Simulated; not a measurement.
Consider the substitution at a C–C bond: `F/C(=C/Cl)C[SiH3]` + `[SiH3][SeH]` → `[SiH3]C[Se][SiH3]` + `F/C=C/Cl`.

Isolated molecules relaxed with PBE0-D4/def2-TZVP; ΔE leaves out vibrations. CCSD(T)/CBS is the MP2 limit (def2-TZVPP, def2-QZVPP) plus CCSD(T) − MP2 in def2-TZVPP, frozen cores. Double bonds are as drawn, so ΔE can hold a change between cis and trans. DFT in def2-TZVPP. B3LYP here is the variant with VWN-RPA as its local correlation; programs differ in this. For Se outer-core shells are correlated without core-valence functions, which leaves a few kJ/mol of doubt a bond. Scalar relativity is left out up to krypton. One conformer a species, not always the lowest.

(1) Is it downhill or uphill in electronic energy at CCSD(T)/CBS, and by how much? (Estimate.)

(2) What do these levels give: PBE-D4, PBE, B3LYP, HF/def2-TZVPP, SCS-MP2/def2-TZVPP, HF/def2-QZVPP? (An estimate is asked.)

Largest T1 diagnostic among the species: 0.012.

Results:

(1) The program gave: Uphill: ΔE = +7.5 kcal/mol.

(2) Computed: PBE-D4 7.8, PBE 8.2, B3LYP 8.4, HF/def2-TZVPP 8.9, SCS-MP2/def2-TZVPP 7.2, HF/def2-QZVPP 8.8 kcal/mol.

In def2-TZVPP, CCSD(T) changes the Hartree–Fock value by −1.3 kcal/mol (the triples alone add −0.3 kcal/mol) and MP2 changes it by −1.3 kcal/mol.

Wall times of runs on species here (6 to 12 atoms): PBE-D4/def2-TZVPP single point (4 runs), 1.1 to 3.7 s each on 2 to 4 threads, plus one NVIDIA H100 GPU for one of the runs; PBE0-D4/def2-TZVP vibrational analysis (2 runs), 33 to 45 s each on 2 threads. They ran on AMD EPYC 7B13 or AMD EPYC 7R13 (where recorded). Some hosts and some GPUs were shared, so the times are rough. The program was a development build.
